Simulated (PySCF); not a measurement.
B3LYP has the VWN-RPA correlation part, as in Gaussian. Excitations are Tamm–Dancoff values on a coarser integration grid. The basis has no diffuse functions, so Rydberg states are missing or too high.

Z-matrix (Å, degrees):
```
C
C 1 1.4067
H 2 1.0920 1 119.39
C 2 1.3955 3 119.62 1 178.55
H 4 1.0928 2 119.68 3 1.00
C 4 1.3977 5 120.07 2 179.48
H 6 1.0925 4 120.28 5 0.50
C 6 1.3977 7 120.28 4 180.00
H 8 1.0928 6 120.07 7 0.50
C 8 1.3955 9 119.68 6 -179.47
H 10 1.0920 8 119.62 9 1.01
C 1 1.4844 2 120.95 3 -1.50
C 12 1.4067 1 120.95 2 -36.89
H 13 1.0920 12 119.39 1 -1.50
C 13 1.3955 14 119.62 12 178.55
H 15 1.0928 13 119.68 14 1.01
C 15 1.3977 16 120.07 13 179.47
H 17 1.0925 15 120.28 16 0.50
C 17 1.3977 18 120.28 15 -179.99
H 19 1.0928 17 120.07 18 0.50
C 19 1.3955 20 119.68 17 -179.48
H 21 1.0920 19 119.62 20 1.00
```
Charge 0, multiplicity 1.

Task: Estimate the brightest of the four lowest singlets (TDA), HOMO–LUMO gap and total energy that B3LYP-D3(BJ)/def2-SVP in PySCF returns for this input.

Result: 
The brightest of the four lowest singlets (TDA) comes out as 5.13 eV and the HOMO–LUMO gap is 5.29 eV. The total energy is -463.0225 Ha.
